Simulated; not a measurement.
Mulliken charges of `NB/N=C/O` from r2SCAN/def2-TZVPP (PBE0-D4/def2-TZVP geometry).

```csv
atom,x (Å),y (Å),z (Å),charge (e)
N1,-1.863,-0.794,0.360,-0.334
B2,-0.475,-0.688,0.351,0.140
N3,0.134,0.479,-0.258,-0.333
C4,1.391,0.562,-0.256,0.247
O5,2.053,1.589,-0.788,-0.275
H6,-2.357,-1.570,0.762,0.176
H7,-2.451,-0.084,-0.044,0.174
H8,0.181,-1.568,0.849,-0.070
H9,2.090,-0.169,0.165,0.058
H10,1.381,2.192,-1.139,0.217
```

By hand: the dipole of these point charges (1 e Å = 4.8032 D).

Σ q r = (-0.143, -0.004, -0.002) e Å, of length 0.143 e Å = 0.69 D.

How does the dipole of the full density compare? (An estimate is asked.)

Computed: (-0.227, 0.005, -0.010) e Å, 1.09 D; the point charges give 0.63 times that, at 3° from its direction.

Point charges leave out the atoms' own dipoles, such as those of lone pairs, and Mulliken's split depends on the basis, so the two needn't agree.

Wall-clock times of runs on this molecule (10 atoms): PBE0-D4/def2-TZVPP single point, 3.6 s; PBE0-D4/def2-TZVP relaxation, 37 s; PBE0-D4/def2-TZVP vibrational analysis, 2.7 min. They ran on 2 threads of Arm Neoverse V1. The hosts were shared, and the program was a development build.
